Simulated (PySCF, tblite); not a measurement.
Isomers of C5H11Si2 (doublet state). All values are computed: GFN2-xTB (tblite) harmonic vibrations without scaling, gas phase. This tight-binding method is rough: wavenumbers can miss measured ones by several per cent, in bad cases by 10 to 20. Modes of hydrogen on silicon can be 10 to 20 % off. One conformer each. Open shells enter through the occupations alone, without spin polarisation, and single modes of such species can be off by tens of per cent.

Electronic energies: B3LYP/pcH-1 single points on the GFN2-xTB geometries (PySCF, gas phase).

```
                      SMILES  electronic energy, lowest = 0 (kJ/mol)
[H]/[C]=C(/C)[SiH]1C[SiH2]C1                                    43.0
      C#C[C]([SiH3])CC[SiH3]                                   114.4
   C/C=C\C1[SiH2][CH][SiH2]1                                    54.4
   C=C(C)[Si@H]1[CH][SiH2]C1                                     0.0
```

**Question.** How do GFN2-xTB zero-point energies change the relative energies?

**Answer.** 
```csv
SMILES,ZPE (kJ/mol),of it from modes above 1550 cm⁻¹,electronic (kJ/mol),"with ZPE, lowest = 0 (kJ/mol)",lowest mode (cm⁻¹),rings
C=C(C)[Si@H]1[CH][SiH2]C1,350.3,194.7,0.0,0.0,31,1
[H]/[C]=C(/C)[SiH]1C[SiH2]C1,350.8,195.5,43.0,43.4,22,1
C/C=C\C1[SiH2][CH][SiH2]1,345.4,189.3,54.4,49.5,12,1
C#C[C]([SiH3])CC[SiH3],330.9,184.0,114.4,94.9,32,0
```

The zero-point energies span 19.9 kJ/mol, from `C#C[C]([SiH3])CC[SiH3]` to `[H]/[C]=C(/C)[SiH]1C[SiH2]C1`. The order is unchanged.

**Question.** And how do the electronic energies of GFN2-xTB itself compare?

**Answer.** `C=C(C)[Si@H]1[CH][SiH2]C1` 77.1; `[H]/[C]=C(/C)[SiH]1C[SiH2]C1` 109.6; `C/C=C\C1[SiH2][CH][SiH2]1` 45.9; `C#C[C]([SiH3])CC[SiH3]` 0.0 kJ/mol, lowest = 0. Against the energies above, taken from the same isomer `C=C(C)[Si@H]1[CH][SiH2]C1`, the largest difference is 191.5 kJ/mol.

Wall times with 18 atoms in the input: PySCF (4 runs), 1.7 to 2.3 min each. They ran on one thread of AMD EPYC or Arm Neoverse V2. The times give a sense of scale. The hosts were shared, so the times are rough.
